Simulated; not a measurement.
All-electron atom: Rn in [Rn] (the NIST ground configuration).

Calculated with a radial shooting solver on a logarithmic mesh with Libxc functionals: scalar-relativistic Kohn-Sham, PBE, spin-polarised, spherical densities, point nucleus; hard spherical wall at 12 bohr.

Energy parts (hartree):
part                       energy
total                 -23556.5974
kinetic                27036.5328
electron-nucleus      -59125.6452
Hartree                 8952.0756
exchange-correlation    -419.5607

Orbitals (lengths in bohr, moments of r in powers of bohr):
orbital	occ.	eigenvalue (hartree)	<1/r>
1s	2	-3625.425	109.5
2s	2	-660.1643	25.75
2p	6	-559.5209	22.18
3s	2	-161.9049	9.526
3p	6	-133.4602	8.505
3d	10	-106.2787	7.949
4s	2	-38.59890	4.126
4p	6	-29.29020	3.679
4d	10	-19.08481	3.317
4f	14	-7.96222	2.951
5s	2	-7.41034	1.791
5p	6	-4.69585	1.543
5d	10	-1.70023	1.221
6s	2	-0.80402	0.6954
6p	6	-0.28352	0.5155
7s	0	-0.02178	0.2120
6d	0	0.05324	0.1979
5f	0	0.13528	0.1410

The highest occupied level is 6p at -7.715 eV. The pressure on the wall is 0.0000809 GPa. The density falls to 0.001 e/bohr^3 at r = 4.57 bohr. Summed over all electrons, <r^2> = 76.27 bohr^2, which gives a Langevin (diamagnetic) susceptibility term of -60.4 x 10^-6 cm^3/mol.

The calculation behind this took 0.32 s of wall time on one thread (processor not recorded).
